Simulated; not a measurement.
The numbers below are computed, except where a source is named.
The vanadium ion V3+, 20 electrons, occupied as [Ar] 4p2 (not the ground configuration). Code: a radial shooting solver on a logarithmic mesh with Libxc functionals. Model: non-relativistic Kohn-Sham, exchange-only r2SCAN, spin-polarised, spherical densities, point nucleus; open shells are filled with parallel spins first; meta-GGA in the generalised Kohn-Sham scheme.

Local quantities along the radius. ELF = 1/(1 + alpha^2) is the electron localisation function; alpha = (tau - tau_W)/tau_unif compares the Pauli kinetic energy density with that of the uniform gas (summed over spins); r v_xc is r times the local exchange-correlation potential of spin up (hartree bohr, multiplicative part alone); s = |grad rho|/(2 (3 pi^2)^(1/3) rho^(4/3)) is the reduced gradient.

r (bohr),ELF,alpha,r v_xc,s
0.002842,1.000,0.01431,-0.09610,0.3852
0.003672,1.000,0.01506,-0.1138,0.3900
0.004781,1.000,0.01613,-0.1367,0.3966
0.006225,1.000,0.01764,-0.1654,0.4053
0.008042,1.000,0.01975,-0.1997,0.4164
0.01047,0.999,0.02298,-0.2426,0.4317
0.01363,0.999,0.02802,-0.2937,0.4523
0.01775,0.999,0.03628,-0.3529,0.4801
0.02293,0.997,0.05024,-0.4170,0.5166
0.02986,0.994,0.07755,-0.4882,0.5675
0.03889,0.982,0.1354,-0.5634,0.6355
0.05023,0.934,0.2649,-0.6408,0.7159
0.06541,0.743,0.5888,-0.6597,0.7870
0.08517,0.396,1.236,-0.5226,0.7485
0.11,0.271,1.642,-0.6494,0.5160
0.1433,0.444,1.120,-0.7769,0.3079
0.1865,0.731,0.6060,-0.9632,0.3316
0.2429,0.844,0.4300,-1.023,0.4939
0.3138,0.784,0.5252,-1.036,0.7442
0.4086,0.300,1.527,-0.5882,0.9734
0.532,0.130,2.584,-0.8641,0.4560
0.6872,0.638,0.7528,-1.109,0.2333
0.8948,0.878,0.3733,-1.131,0.5153
1.165,0.790,0.5163,-1.024,0.9556
1.505,0.198,2.013,-0.5621,1.446
1.96,0.167,2.229,-0.6891,0.8269
2.552,0.638,0.7530,-1.007,0.8067
3.323,0.618,0.7859,-0.8505,1.752
4.293,0.269,1.649,-0.1344,4.076
5.589,0.020,7.004,-0.06505,12.20
7.278,0.000,66.48,-0.03753,51.73

On this mesh the ELF has minima near r = 0.11, 0.53, 1.7 bohr, which separate the shells, and maxima near 0.24 (0.84), 0.89 (0.88), 2.9 (0.68).

Cost: the calculation behind this took 0.09 s on one thread (processor not recorded).
